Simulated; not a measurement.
C₃H₆FeO₃P₂⁺, that is Fe(PH3)2(CO)3 with one electron fewer. Charge 1, multiplicity 2. Geometry r2SCAN-D4/def2-SVP, that of the neutral singlet; atoms count from 1.

```xyz
15

Fe   -0.0003   -0.0024   -0.0025
P    -1.5273    1.5326   -0.1756
H    -2.2464    1.6762   -1.3950
H    -1.1713    2.8991   -0.0012
H    -2.6453    1.5127    0.7043
P     1.5269   -1.5355    0.1826
H     2.8892   -1.1540    0.3345
H     1.7080   -2.4790   -0.8669
H     1.4657   -2.4600    1.2625
C     0.8205    0.6503   -1.4248
O     1.3609    1.0803   -2.3595
C    -1.2352   -1.2517   -0.1982
O    -2.0491   -2.0712   -0.3268
C     0.4143    0.6004    1.6057
O     0.6893    1.0023    2.6610
```

(1) Estimate the Mulliken populations from the PBE0/def2-TZVP orbitals of the program.

(2) Where does the spin sit?

(3) And the Mayer bond orders between heavy atoms (over 0.3)?

Results:

(1) 
| atom | charge (e) | spin (α − β) | d electrons |
| --- | --- | --- | --- |
| Fe1 | 0.06 | 0.95 | 6.89 |
| P2 | -0.07 | -0.03 | – |
| H3 | 0.16 | 0.00 | – |
| H4 | 0.16 | 0.00 | – |
| H5 | 0.16 | 0.01 | – |
| P6 | -0.07 | -0.03 | – |
| H7 | 0.16 | 0.00 | – |
| H8 | 0.16 | 0.00 | – |
| H9 | 0.16 | 0.01 | – |
| C10 | 0.09 | 0.03 | – |
| O11 | -0.04 | -0.02 | – |
| C12 | 0.05 | -0.03 | – |
| O13 | -0.01 | 0.07 | – |
| C14 | 0.04 | -0.03 | – |
| O15 | -0.01 | 0.08 | – |
Mulliken values depend strongly on the basis.

(2) Summed by element: Fe 0.95, P -0.06, H 0.01, C -0.04, O 0.14, of 1 unpaired in all. Largest on single atoms: Fe1 0.95, O15 0.08, O13 0.07.

(3) Fe1–P2 0.92 (2.17 Å); Fe1–P6 0.92 (2.17 Å); Fe1–C10 0.96 (1.77 Å); Fe1–C12 0.85 (1.77 Å); Fe1–C14 0.84 (1.77 Å); C10–O11 2.33 (1.16 Å); C12–O13 2.35 (1.16 Å); C14–O15 2.36 (1.16 Å).
